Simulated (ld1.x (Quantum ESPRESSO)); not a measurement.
Building the TM semilocal potential for At (Z = 85) (BP86, scalar-relativistic).

At, norm-conserving Troullier–Martins (semilocal form), made with ld1.x (Quantum ESPRESSO) 7.5 (BP86, scalar-relativistic). Core [Xe] 4f14 5d10, reference 6s1 6p6. Waves: 6p (bound): rc 2.00 bohr; 6s (bound): rc 1.50 bohr. Local part: the s channel. Core correction: a·sin(br)/r model core inside 0.90 bohr.

All-electron outer shells of the reference configuration (BP86, scalar-relativistic, ld1.x):

```csv
shell,level (eV),outermost node (bohr),outermost maximum (bohr)
5p,-118.60,0.46,0.81
5d,-41.26,0.49,0.96
6s,-20.46,0.93,1.70
6p,-7.41,1.07,2.16
```

Calculated quality:

```json
{
 "Cutoffs needed": "45 Ry and 100 Ry (the cutoffs (Ry, on a coarse ladder) from which the occupation-weighted sum of valence levels, in a spherical-Bessel basis at the reference potential, stays within 10 and 1 mRy of its value at 400 Ry)",
 "Ghost test": "no extra level below or beside the all-electron valence levels (p, s tested); the semilocal form is local in each channel, so this says nothing of the separable form that plane-wave codes build from it (spherical-Bessel basis up to 400 Ry, 20 bohr box)",
 "Largest excitation error": "-195 meV (all-electron minus pseudo) for 6s2 6p1, out of 7 test configurations"
}
```

Generation and tests took about 2.7 s on one core of a shared server CPU.
